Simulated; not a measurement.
Values are calculated unless marked as measured or tabulated.
All-electron atom: Cm+ in [Rn] 5f7 7s1.75 6f0.25 (fractional occupations, a model configuration). Level of theory: scalar-relativistic Kohn-Sham, PBEsol, spin-polarised, spherical densities, finite nucleus; open shells are filled with parallel spins first (spin-orbit coupling, left out, can overturn this in heavy ions); Fermi nuclear charge, rms radius 5.8153 fm (a radial shooting solver on a logarithmic mesh with Libxc functionals).

X-ray form factor f0, the Fourier transform of the density (f0(0) = 95):

| sin(theta)/lambda (1/angstrom) | f0 (electrons) |
|---|---|
| 0.05 | 93.454 |
| 0.1 | 90.089 |
| 0.15 | 85.740 |
| 0.2 | 81.106 |
| 0.25 | 76.505 |
| 0.3 | 72.101 |
| 0.4 | 64.249 |
| 0.5 | 57.769 |
| 0.6 | 52.387 |
| 0.8 | 43.836 |
| 1 | 37.344 |
| 1.25 | 31.093 |
| 1.5 | 26.085 |
| 2 | 18.853 |

Timing: the calculation behind this took 0.6 s of wall time on one thread (processor not recorded).
